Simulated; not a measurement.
Results of a calculation; reference values are marked as such.
Tm2+, configuration [Xe] 4f12 6p1 (not the ground configuration). Level of theory: non-relativistic Kohn-Sham, PBE, spin-polarised, spherical densities, point nucleus; open shells are filled with parallel spins first (spin-orbit coupling, left out, can overturn this in heavy ions); relativity is left out, which matters for an element this heavy (a radial shooting solver on a logarithmic mesh with Libxc functionals).

Normalised radial functions P(r) = r R(r), r in bohr:

r	5s down	5p up	4f up
0.002926	0.0804	0.0047	0.0000
0.003966	0.1009	0.0084	0.0000
0.005418	0.1233	0.0149	0.0000
0.007401	0.1438	0.0260	0.0000
0.01003	0.1555	0.0434	0.0000
0.0137	0.1492	0.0711	0.0002
0.01857	0.1128	0.1095	0.0005
0.02537	0.0339	0.1587	0.0015
0.03466	-0.0838	0.2063	0.0044
0.04698	-0.2027	0.2251	0.0123
0.06418	-0.2546	0.1750	0.0332
0.08698	-0.1533	0.0287	0.0809
0.1188	0.1102	-0.1875	0.1836
0.1623	0.3498	-0.3233	0.3699
0.22	0.2713	-0.1974	0.6379
0.3006	-0.1798	0.1894	0.9458
0.4073	-0.5377	0.4790	1.1595
0.5565	-0.2885	0.2915	1.1723
0.7603	0.4481	-0.3180	0.9767
1.03	0.9798	-0.8431	0.6895
1.408	0.9403	-0.9361	0.4058
1.908	0.5373	-0.6438	0.1989
2.606	0.1786	-0.2790	0.0743
3.561	0.0321	-0.0728	0.0200
4.826	0.0027	-0.0104	0.0035
6.592	0.0001	-0.0006	0.0003
8.934	0.0000	0.0000	0.0000
12.21	0.0000	0.0000	0.0000

5s down: eigenvalue -66.377 eV, 4 radial nodes at r = 0.0280, 0.106, 0.270, 0.635 bohr, <r> = 1.31 bohr, 90 % of the charge inside 1.89 bohr. 5p up: eigenvalue -47.145 eV, 3 radial nodes at r = 0.0909, 0.261, 0.654 bohr, <r> = 1.46 bohr, 90 % of the charge inside 2.13 bohr. 4f up: eigenvalue -33.773 eV, 0 radial nodes, <r> = 0.717 bohr, 90 % of the charge inside 1.22 bohr.

The run behind this took 0.22 s (wall time) on one thread of AMD EPYC 7R43. The host was shared, so the time is rough.
